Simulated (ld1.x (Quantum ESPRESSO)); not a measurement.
Pseudopotential generation for H (Z = 1): PAW, PBE, scalar-relativistic.

The input file (ld1.x (Quantum ESPRESSO) 7.5):

```
&input
   title='H', zed=1., rel=1, dft='PBE', iswitch=3,
   config='1s0.5 2p-2',
   nld=2, rlderiv=1.35, eminld=-3.0, emaxld=5.0, deld=0.02
 /
 &inputp
   pseudotype=3, lpaw=.true., tm=.true., lloc=-1, rcloc=1.10,
   nlcc=.false.,
   which_augfun='GAUSS', rmatch_augfun=0.60,
   file_pseudopw='H.UPF', file_wfcaegen='ae.wfc', file_wfcncgen='nc.wfc', file_beta='beta', file_chi='chi', file_wfcusgen='us.wfc'
 /
3
1S  1  0   0.50   0.00  1.15  1.25  0.0
1S  1  0   0.00  -0.35  1.15  1.25  0.0
2P  2  1  -2.00   0.30  0.80  1.00  0.0
 &test
   configts(1)='1s0.5'
 /
```

Command:

```bash
ld1.x < H.in > H.out
```

Output (shortened: banner, matrices, multipoles, cross overlaps and the repeated all-electron block are left out):

```
Program LD1 v.7.5

     !!!!!!!!!!!!!!!!!!! WARNING !!!!!!!!!!!!!!!!!!!!!!!
     Message from routine ld1_readin:
     US requires at least two energies per channel 2P
     !!!!!!!!!!!!!!!!!!!!!!!!!!!!!!!!!!!!!!!!!!!!!!!!!!!
     --------------------------- All-electron run ----------------------------

     H
     scalar relativistic calculation

     atomic number is  1.00
     dft =PBE   lsd =0 sic =0 latt =0  beta=0.20 tr2=1.0E-14
     Exchange-correlation= PBE
                           (   1   4   3   4   0   0   0)
     mesh = 929 r(mesh) =  99.48432 a.u. xmin = -7.00 dx = 0.01250
     1 Ry =  13.60569312 eV, c = 137.03599908

     n l     nl                  e(Ry)          e(Ha)          e(eV)
     1 0     1S 1( 0.50)        -0.9320        -0.4660       -12.6809

     final scf error:  2.8E-15 reached in  14 iterations

     Etot =      -0.567897 Ry,      -0.283948 Ha,      -7.726632 eV

     Ekin =       0.559180 Ry,       0.279590 Ha,       7.608032 eV
     Encl =      -1.057504 Ry,      -0.528752 Ha,     -14.388075 eV
     Eh   =       0.165153 Ry,       0.082576 Ha,       2.247016 eV
     Exc  =      -0.234726 Ry,      -0.117363 Ha,      -3.193605 eV

     normalization and overlap integrals

     s(1S/1S) =  1.000000  <r> =   1.4210  <r2> =    2.7009  r(max) =   0.9394

     ------------------------ End of All-electron run ------------------------

     --------------------- Generating PAW atomic setup --------------------

      Generating local potential from pseudized AE potential:
      Matching radius rcloc =   1.1000

      Local pseudo, rcloc= 1.105 Estimated cut-off energy=    18.41 Ry

      Computing core charge for PAW:
      Integrated core pseudo-charge :   0.00
      Wfc-us  1S rcutus= 1.252  Estimated cut-off energy=    29.16 Ry
      Wfc-us  1S rcutus= 1.252  Estimated cut-off energy=    31.15 Ry
      Wfc-us  2P rcutus= 1.000  Estimated cut-off energy=    69.01 Ry

     Required augmentation: GAUSS   radius:    0.600000
     Message from routine us2paw:
     GAUSS augmentation functions are ususally harder than BESSEL; use BESSEL instead unless you have discontinuity in local potential

     Estimated PAW energy =   -0.567898 Ryd

     ------------------- End of pseudopotential generation -------------------

     Computing logarithmic derivative in   1.35835
     Computing logarithmic derivative in   1.35835
     Computing the partial wave expansion
     R is outside the sphere for l=    0 j= 0.00
     R is outside the sphere for l=    0 j= 0.00
     R is outside the sphere for l=    1 j= 0.00

     ---------------------- Testing the pseudopotential ----------------------

     H
     scalar relativistic calculation

     atomic number is  1.00   valence charge is  1.00
     dft = SLA  PW   PBX  PBC   lsd =0 sic =0 latt =0  beta=0.20 tr2=1.0E-14
     mesh = 929 r(mesh) =  99.48432 xmin = -7.00 dx = 0.01250

     n l     nl             e AE (Ry)        e PS (Ry)    De AE-PS (Ry)
     1 0     1S   1( 0.50)       -0.93203       -0.93203        0.00000

     eps = 6.7E-17  iter =  3

     Etot =      -0.567897 Ry,      -0.283948 Ha,      -7.726632 eV
     Etotps =    -0.567899 Ry,      -0.283950 Ha,      -7.726660 eV

     Ekin =       0.559177 Ry,       0.279589 Ha,       7.607997 eV
     Encl =      -1.057504 Ry,      -0.528752 Ha,     -14.388069 eV
     Ehrt =       0.165153 Ry,       0.082576 Ha,       2.247015 eV
     Ecxc =      -0.234725 Ry,      -0.117363 Ha,      -3.193602 eV

     ---------------------- End of pseudopotential test ----------------------
```

Generation and configuration tests took about 0.55 s on one core of a shared server CPU.

Transferability test of the new file with ld1.x, input:

```
&input
   title='H', zed=1., rel=1, dft='PBE', iswitch=2,
   config='1s0.5 2p-2'
 /
 &test
   file_pseudo='H.UPF', nconf=2,
   configts(1)='1s0.5',
   configts(2)='1s1'
 /
```

```bash
ld1.x < H.test.in > H.test.out
```

Pseudopotential blocks of its output, shortened (energy terms left out):

```
     ---------------------- Testing the pseudopotential ----------------------

     n l     nl             e AE (Ry)        e PS (Ry)    De AE-PS (Ry)
     1 0     1S   1( 0.50)       -0.93203       -0.93203        0.00000

     eps = 6.7E-17  iter =  3

     Etot =      -0.567897 Ry,      -0.283948 Ha,      -7.726632 eV
     Etotps =    -0.567899 Ry,      -0.283950 Ha,      -7.726660 eV

     ---------------------- End of pseudopotential test ----------------------

          ---------------------- Testing the pseudopotential ----------------------

     n l     nl             e AE (Ry)        e PS (Ry)    De AE-PS (Ry)
     1 0     1S   1( 1.00)       -0.47721       -0.47721       -0.00000

     eps = 8.2E-17  iter =  9

     Etot =      -0.917879 Ry,      -0.458940 Ha,     -12.488386 eV
     Etotps =    -0.917881 Ry,      -0.458940 Ha,     -12.488403 eV
     dEtot_ae =      -0.349982 Ry
     dEtot_ps =      -0.349982 Ry,   Delta E=      -0.000001 Ry

     ---------------------- End of pseudopotential test ----------------------
```
